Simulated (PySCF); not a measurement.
Compound: C3H3NSe.
SMILES with atom numbers: `[cH:1]1[cH:2][n:3][se:4][cH:5]1` (hydrogens: H6 on C1; H7 on C2; H8 on C5)

Cartesian coordinates in Å at the PBE0-D3(BJ)/def2-SVP level; atoms count from 1:
```xyz
8
C3H3NSe angstrom
C     -0.416   -0.594   -0.132
C      0.981   -0.527    0.170
N      1.540    0.638    0.360
Se     0.287    1.925    0.171
C     -0.995    0.644   -0.180
H     -0.955   -1.527   -0.303
H      1.616   -1.418    0.252
H     -2.039    0.878   -0.388
```

Level of theory: PySCF, PBE0-D3(BJ)/def2-SVP geometry optimisation, gas phase.

Take the most abundant isotopes and a rigid rotor. 

**Question.** What are A, B and C (GHz)?

**Answer.** Ia = 65.01, Ib = 139.45, Ic = 204.46 u·Å²; 505379 MHz·u·Å²/I gives 7774, 3624 and 2472 MHz, that is A = 7.7744, B = 3.6240, C = 2.4718 GHz.

**Question.** What kind of rotor is it?

**Answer.** An asymmetric top; Ray's κ = -0.565.

**Question.** What does the inertial defect say?

**Answer.** Planar: Δ = Ic − Ia − Ib = 0.00 u·Å². For a rigid frame Δ = −2 Σ m c², so it vanishes when all atoms lie in the ab plane; here none is more than 0.01 Å from it.

**Question.** Predict some low-J microwave lines.

**Answer.** The dipole components are |μa| = 0.61 D, |μb| = 2.23 D, |μc| = 0.00 D; the mirror of this Cs structure is the ab plane, so μc vanishes by symmetry and there are no c-type lines. Intensities carry the squares of the components, which stand as 0.07 : 1.00 (a : b). Some lines, for components of 0.1 D or more:

```json
{"type": "a", "branch": "Q", "J(Ka,Kc)": "1(1,0) ← 1(1,1)", "MHz": "1152", "lower level (cm⁻¹)": "0.342"}
{"type": "a", "branch": "R", "J(Ka,Kc)": "1(0,1) ← 0(0,0)", "MHz": "6096", "lower level (cm⁻¹)": "0.000"}
{"type": "b", "branch": "Q", "J(Ka,Kc)": "2(1,1) ← 2(0,2)", "MHz": "6663", "lower level (cm⁻¹)": "0.603"}
{"type": "a", "branch": "Q", "J(Ka,Kc)": "3(1,2) ← 3(1,3)", "MHz": "6889", "lower level (cm⁻¹)": "1.258"}
{"type": "b", "branch": "R", "J(Ka,Kc)": "2(0,2) ← 1(1,1)", "MHz": "7833", "lower level (cm⁻¹)": "0.342"}
{"type": "b", "branch": "Q", "J(Ka,Kc)": "3(1,2) ← 3(0,3)", "MHz": "9039", "lower level (cm⁻¹)": "1.187"}
{"type": "a", "branch": "R", "J(Ka,Kc)": "2(1,2) ← 1(1,1)", "MHz": "11039", "lower level (cm⁻¹)": "0.342"}
{"type": "b", "branch": "Q", "J(Ka,Kc)": "3(2,1) ← 3(1,2)", "MHz": "11868", "lower level (cm⁻¹)": "1.488"}
{"type": "a", "branch": "R", "J(Ka,Kc)": "2(0,2) ← 1(0,1)", "MHz": "11983", "lower level (cm⁻¹)": "0.203"}
{"type": "b", "branch": "Q", "J(Ka,Kc)": "2(2,0) ← 2(1,1)", "MHz": "12660", "lower level (cm⁻¹)": "0.825"}
{"type": "a", "branch": "R", "J(Ka,Kc)": "2(1,1) ← 1(1,0)", "MHz": "13344", "lower level (cm⁻¹)": "0.380"}
{"type": "b", "branch": "R", "J(Ka,Kc)": "3(0,3) ← 2(1,2)", "MHz": "14289", "lower level (cm⁻¹)": "0.710"}
{"type": "b", "branch": "Q", "J(Ka,Kc)": "2(2,1) ← 2(1,2)", "MHz": "15908", "lower level (cm⁻¹)": "0.710"}
{"type": "a", "branch": "R", "J(Ka,Kc)": "3(1,3) ← 2(1,2)", "MHz": "16439", "lower level (cm⁻¹)": "0.710"}
{"type": "b", "branch": "Q", "J(Ka,Kc)": "3(2,2) ← 3(1,3)", "MHz": "17756", "lower level (cm⁻¹)": "1.258"}
{"type": "a", "branch": "R", "J(Ka,Kc)": "3(2,1) ← 2(2,0)", "MHz": "19079", "lower level (cm⁻¹)": "1.248"}
{"type": "b", "branch": "R", "J(Ka,Kc)": "3(1,3) ← 2(0,2)", "MHz": "19645", "lower level (cm⁻¹)": "0.603"}
{"type": "a", "branch": "R", "J(Ka,Kc)": "3(1,2) ← 2(1,1)", "MHz": "19871", "lower level (cm⁻¹)": "0.825"}
{"type": "b", "branch": "Q", "J(Ka,Kc)": "3(3,0) ← 3(2,1)", "MHz": "22776", "lower level (cm⁻¹)": "1.884"}
{"type": "b", "branch": "Q", "J(Ka,Kc)": "3(3,1) ← 3(2,2)", "MHz": "23753", "lower level (cm⁻¹)": "1.851"}
{"type": "b", "branch": "R", "J(Ka,Kc)": "2(2,1) ← 1(1,0)", "MHz": "25795", "lower level (cm⁻¹)": "0.380"}
{"type": "b", "branch": "R", "J(Ka,Kc)": "2(2,0) ← 1(1,1)", "MHz": "27155", "lower level (cm⁻¹)": "0.342"}
{"type": "b", "branch": "R", "J(Ka,Kc)": "3(2,2) ← 2(1,1)", "MHz": "30738", "lower level (cm⁻¹)": "0.825"}
{"type": "b", "branch": "R", "J(Ka,Kc)": "3(3,0) ← 2(2,1)", "MHz": "42064", "lower level (cm⁻¹)": "1.241"}
```

**Question.** Estimate the classical rotational partition function at 10 K, 50 K and 200 K.

**Answer.** Point group Cs, symmetry number σ = 1; q = (√π/σ)·√((kT/h)³/(ABC)), k/h = 20836.6 MHz/K: 639 at 10 K, 7140 at 50 K, 57100 at 200 K.

Not checked by PBE0-D3(BJ)/def2-SVP frequencies. Zero-point vibration and centrifugal distortion are left out. Quadrupole hyperfine structure (14N) is left out.

The PBE0-D3(BJ)/def2-SVP geometry optimisation behind this (8 atoms in its input) took 47 s of wall time on one thread (processor not recorded).
